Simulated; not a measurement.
Program: an electronic-structure code. Geometries: PBE0-D4/def2-TZVP. ΔE: electronic, gas phase. CCSD(T)/CBS is the MP2 limit (def2-TZVPP, def2-QZVPP) plus CCSD(T) − MP2 in def2-TZVPP, frozen cores. DFT in def2-TZVPP. B3LYP here is the variant with VWN-RPA as its local correlation; programs differ in this. Each species was taken in one conformer, which may not be the lowest.

Consider the ligand exchange at the Si–O bond: `CCB(S)O[SiH3]` + `OC(O)[SiH3]` → `OC([SiH3])O[SiH3]` + `CCB(O)S`.

Is it downhill or uphill in electronic energy at CCSD(T)/CBS, and by how much? (Estimate.)

The calculation gave: Nearly level: ΔE = +2.6 kJ/mol.

What do these levels give: r2SCAN-D4, PBE0-D4, ωB97X-V, B2PLYP, PBE, B3LYP, HF/def2-TZVPP, MP2/def2-TZVPP, CCSD/def2-TZVPP, HF/def2-QZVPP, MP2/def2-QZVPP, SCS-MP2/def2-QZVPP? (Best estimate.)

The calculation gave: r2SCAN-D4 0.1, PBE0-D4 1.6, ωB97X-V 0.8, B2PLYP 1.2, PBE -1.0, B3LYP 1.5, HF/def2-TZVPP 5.3, MP2/def2-TZVPP 0.9, CCSD/def2-TZVPP 2.0, HF/def2-QZVPP 5.9, MP2/def2-QZVPP 2.0, SCS-MP2/def2-QZVPP 2.5 kJ/mol.

Largest T1 diagnostic among the species: 0.013.

In def2-TZVPP, CCSD(T) changes the Hartree–Fock value by −4.2 kJ/mol (the triples alone add −0.8 kJ/mol) and MP2 changes it by −4.4 kJ/mol.

Wall-clock times of runs on species here (10 to 15 atoms): PBE0-D4/def2-TZVPP single point (4 runs), 2 to 4.6 s each on 2 to 4 threads, plus one NVIDIA H100 GPU for one of the runs; PBE0-D4/def2-TZVP vibrational analysis (2 runs), 2.6 to 3 min each on 2 to 4 threads. They ran on AMD EPYC 7R13 or Arm Neoverse V1. The hosts and some GPUs were shared, and the program was a development build.
